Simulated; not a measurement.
`C=[CH][AlH][F]` + `OCCO` → `C=COCCO` + `[F][AlH2]`  (substitution at a C–Al bond)

Calculated with an electronic-structure code (gas phase, PBE0-D4/def2-TZVP geometries, no zero-point term in ΔE). CCSD(T)/CBS is the MP2 limit (def2-TZVPP, def2-QZVPP) plus CCSD(T) − MP2 in def2-TZVPP, frozen cores. This one scheme is used for every species. Functionals use def2-TZVPP. Each species was taken in one conformer, which may not be the lowest.

`C=[CH][AlH][F]`:

```xyz
8

C     1.103   -0.065   -0.835
C     0.287    0.650   -0.056
Al   -1.171   -0.270    0.804
F    -2.217    0.551    1.784
H     0.961   -1.133   -0.989
H     1.952    0.369   -1.359
H     0.494    1.714    0.049
H    -1.409   -1.816    0.603
```

`OCCO`:

Z-matrix (Å, degrees):
```
C
C 1 1.511
O 1 1.405 2 111.3
H 1 1.094 2 110.1 3 119.3
H 1 1.103 2 109.4 3 -123.0
O 2 1.418 1 110.8 3 56.7
H 2 1.092 1 109.7 3 -59.7
H 2 1.098 1 110.6 3 -179.0
H 3 0.964 1 106.3 2 -41.9
H 6 0.961 2 108.4 1 72.1
```

`C=COCCO`:

Cartesian coordinates in Å:
```
C 0.402 0.987 -2.125
C -0.229 -0.110 -1.722
O -0.458 -0.516 -0.459
C 0.045 0.301 0.582
C -0.287 -0.387 1.880
O 0.345 -1.637 1.996
H 0.827 1.716 -1.449
H 0.499 1.167 -3.187
H -0.646 -0.822 -2.426
H 1.131 0.410 0.472
H -0.418 1.295 0.537
H -1.378 -0.481 1.970
H 0.066 0.228 2.711
H 0.101 -2.152 1.221
```

`[F][AlH2]`:

Cartesian coordinates in Å:
```
F -1.263 0.636 -0.737
Al 0.044 -0.022 0.026
H -0.234 -1.212 1.021
H 1.453 0.597 -0.310
```

```tsv
level	ΔE (kJ/mol)
PBE0-D4	48.4
ωB97X-V	45.7
B2PLYP	51.3
r2SCAN	47.9
MP2/def2-TZVPP	54.5
CCSD/def2-TZVPP	54.4
MP2/def2-QZVPP	55.4
CCSD/CBS(def2)	56.5
```

(1) What does CCSD(T)/CBS give? (Estimate.)

Largest T1 diagnostic among the species: 0.012.

Results:

(1) Computed: +55.4 kJ/mol. The listed levels differ from it by -7.0, -9.7, -4.1, -7.5, -0.9, -1.0, 0.0, 1.1 kJ/mol.

The D4 term adds −3.1 kJ/mol with B3LYP and −2.0 kJ/mol with PBE0; it sums over pairs of atoms, weighted by their polarisabilities, and B3LYP, whose exchange is more repulsive, gets the larger term.

B3LYP here is the variant with VWN-RPA as its local correlation; programs differ in this.

CCSD(T)/CBS has its own doubt, a few kJ/mol and more with outer-core shells, so smaller differences from it don't rank the levels.

Wall times of runs on species here (4 to 14 atoms): PBE0-D4/def2-TZVPP single point (4 runs), 0.3 to 2.9 s each on 2 to 4 threads, plus one NVIDIA H100 GPU for one of the runs; MP2/def2-QZVPP single point (2 runs), 3.6 to 10 s each on 2 threads, plus one NVIDIA H100 GPU for one of the runs; PBE0-D4/def2-TZVP relaxation (4 runs), 1.4 to 28 s each on 2 to 4 threads, plus one NVIDIA H100 GPU for one of the runs; PBE0-D4/def2-TZVP vibrational analysis (2 runs), 3 to 58 s each on 2 to 4 threads. They ran on AMD EPYC 7R13 or Arm Neoverse V2 (where recorded). Some hosts and some GPUs were shared with other jobs. The program was a development build.
